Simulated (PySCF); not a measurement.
H₂O₄W, charge +1, doublet, geometry from GFN2-xTB (such geometries of metal compounds can be far from the true shape) (the multiplicity is a formal guess) (core potentials on W), with bond 7-6 at 1.5 times its length.

PySCF was given this input:
```python
from pyscf import gto, scf, dft

mol = gto.Mole()
mol.atom = '''
    W     0.02692028    0.00009968    0.00389388
    O     1.17941010    0.80068173   -1.00729872
    O     0.85142088   -0.79316211    1.30104822
    O    -0.83716365   -1.25043324   -0.98233759
    H    -1.21037966   -1.96927897   -1.53170850
    O    -1.09025195    1.24329653    0.70354659
    H    -1.86843982    2.31661082    1.33406627
'''
mol.basis = 'def2-sv(p)'
mol.ecp = {'W': 'def2-sv(p)'}
mol.charge = 1
mol.spin = 1
mol.verbose = 4
mol.build()

mf = dft.UKS(mol)
mf.xc = 'pbe0'
mf.kernel()
mo_i, mo_e, stable_i, stable_e = mf.stability(internal=True, external=False, return_status=True, nroots=6, tol=1e-6)
print('internally stable:', stable_i, ' externally stable:', stable_e)
if not stable_i:
    umf = mf.copy()
    umf.scf_summary = {}
    umf.kernel(umf.make_rdm1(mo_i, mf.mo_occ))
```

**Question.** Give the number of basis functions at the level PBE0/def2-SV(P) (PySCF).

**Answer.** 85

**Question.** What is the computed Mulliken (on the basis functions themselves) charges in atom order (PBE0/def2-SV(P))?

**Answer.** W1 1.91, O2 -0.29, O3 -0.29, O4 -0.67, H5 0.45, O6 -0.68, H7 0.56

**Question.** Give the nuclear repulsion energy at the level PBE0/def2-SV(P).

**Answer.** 222.8694 Eh

**Question.** Predict the <S^2> from PBE0/def2-SV(P).

**Answer.** 0.810

**Question.** What is the computed HOMO energy (PBE0/def2-SV(P))?

**Answer.** -15.32 eV

**Question.** Give the total energy at the level PBE0/def2-SV(P).

**Answer.** -368.265069 Ha

These values belong to the state on which the SCF converged, which isn't shown to be the lowest.
